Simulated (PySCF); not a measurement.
Al2(mu-H)2(F)4 (Al2F4H2), SMILES [F][AlH][F].[F][AlH][F] (of the two monomers; the molecule is their bridged dimer), neutral, multiplicity 1.

Coordinates come from a PBE0-D3(BJ)/def2-SVP optimisation. The isomer is the one that the SMILES or the coordinates give; other isomers of the formula were not compared.

The numbers are results of PBE/def2-TZVP (PySCF), not measurements.

Symmetry labels are those of the subgroup D2h that the program uses (full group D2h).

Q: List the valence orbital energies around the gap with their symmetry. (The exact figures need the calculation; the answer reports its results.)

A: 
```json
[
 {"orbital": "HOMO−7", "symmetry": "B2g", "energy (eV)": "-10.32"},
 {"orbital": "HOMO−6", "symmetry": "B1u", "energy (eV)": "-10.28"},
 {"orbital": "HOMO−5", "symmetry": "B1g", "energy (eV)": "-10.03"},
 {"orbital": "HOMO−4", "symmetry": "Ag", "energy (eV)": "-10.02"},
 {"orbital": "HOMO−3", "symmetry": "Au", "energy (eV)": "-10.01"},
 {"orbital": "HOMO−2", "symmetry": "B2u", "energy (eV)": "-9.95"},
 {"orbital": "HOMO−1", "symmetry": "B3g", "energy (eV)": "-9.82"},
 {"orbital": "HOMO", "symmetry": "B3u", "energy (eV)": "-9.09"},
 {"orbital": "LUMO", "symmetry": "B1u", "energy (eV)": "-2.74"},
 {"orbital": "LUMO+1", "symmetry": "B2u", "energy (eV)": "-1.65"},
 {"orbital": "LUMO+2", "symmetry": "Ag", "energy (eV)": "-1.00"},
 {"orbital": "LUMO+3", "symmetry": "B2g", "energy (eV)": "-0.85"}
]
```
